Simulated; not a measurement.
Species: Cr V. Configuration: [Ne] 3s2 3p5 3d2 4d1 (not the ground configuration). Calculated with a radial shooting solver on a logarithmic mesh with Libxc functionals: scalar-relativistic Kohn-Sham, BP86, spin-polarised, spherical densities, point nucleus; open shells are filled with parallel spins first.

Unscreened Slater integrals over Kohn-Sham orbitals (cm^-1). They are taken over the spin-up orbitals.

F0(4d,4d): 69796
F2(4d,4d): 36576
F4(4d,4d): 24851
F0(4d,3d): 91489
F2(4d,3d): 21209
F4(4d,3d): 9938.7
G0(4d,3d): 7796.9
G2(4d,3d): 8737.0
G4(4d,3d): 6571.3
F0(4d,3p): 92007
F2(4d,3p): 19605
G1(4d,3p): 6887.8
G3(4d,3p): 5932.0
F0(4d,3s): 92441
G2(4d,3s): 6489.7
F0(3d,3d): 209250
F2(3d,3d): 101820
F4(3d,3d): 64430
F0(3d,3p): 214310
F2(3d,3p): 104820
G1(3d,3p): 128270
G3(3d,3p): 79566
F0(3d,3s): 218140
G2(3d,3s): 99189
F0(3p,3p): 221350
F2(3p,3p): 111990
F0(3p,3s): 225200
G1(3p,3s): 150070
F0(3s,3s): 229420

Derived for the open shells (J is the average intra-shell exchange parameter used in DFT+U). 3p: J = F2/5 = 22400 cm^-1. 3d: Racah B = F2/49 - 5 F4/441 = 1347 cm^-1, C = 35 F4/441 = 5113 cm^-1, C/B = 3.79, F4/F2 = 0.633, J = (F2 + F4)/14 = 11880 cm^-1. 4d: Racah B = F2/49 - 5 F4/441 = 464.7 cm^-1, C = 35 F4/441 = 1972 cm^-1, C/B = 4.24, F4/F2 = 0.679, J = (F2 + F4)/14 = 4388 cm^-1.

Run time: the run behind this took 0.13 s on one thread (processor not recorded).
